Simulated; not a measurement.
Trial structure: Cl2H4O2Si2 (intended: SMILES O[Si@H](Cl)O[SiH2]Cl), every atom displaced at random, sigma 0.45 A.

```xyz
10

O     -2.3715     0.4810     1.9480
Si    -0.3619    -0.2346     0.0186
Cl    -0.3511    -2.0221     0.0790
O      0.5526     0.8777    -1.2734
Si     1.4298    -0.1170    -0.9084
Cl     3.0191    -0.8722    -0.5381
H     -2.1283    -0.2865     1.2680
H     -2.5416    -0.6003    -1.4116
H      1.8069     1.7966    -0.6084
H      0.9461     0.9773     1.4263
```
Charge 0, spin multiplicity 1.

### Question
Does this structure survive relaxation with PBE0/def2-TZVP, restricted, and what comes out?

### Answer
After 17 energy evaluations the energy has fallen by 526.2 kcal/mol and the intended bonds are there. Against the start: No longer counted as bonds: Si2–Si5 (2.02 → 3.12 Å). Newly counted as bonds: O1–Si2 (2.88 → 1.63 Å), Si2–H8 (2.63 → 1.47 Å), Si5–H9 (1.97 → 1.48 Å), Si5–H10 (2.62 → 1.48 Å). The end point (C1): very flat minimum (lowest mode 4 cm⁻¹; its symmetry is not resolved).

Final geometry:
```xyz
10

O     -1.9162     0.3671     0.9894
Si    -1.2377    -0.4320    -0.2554
Cl    -0.9200    -2.3840     0.2889
O      0.1573     0.3009    -0.6114
Si     1.6749     0.6914    -0.1667
Cl     2.9923    -0.6694    -0.9403
H     -2.4799    -0.1190     1.5926
H     -2.0786    -0.4297    -1.4601
H      1.9968     2.0116    -0.7414
H      1.8112     0.6629     1.3043
```

Bonds are judged by distance (1.2 times the sum of covalent radii, 1.32 for bridging hydrogen, 1.5 where pieces are held stiffly; atoms across a flat four-ring of two O, N, S or halogen bridges, and doubly bridged s-block atoms, are not joined).
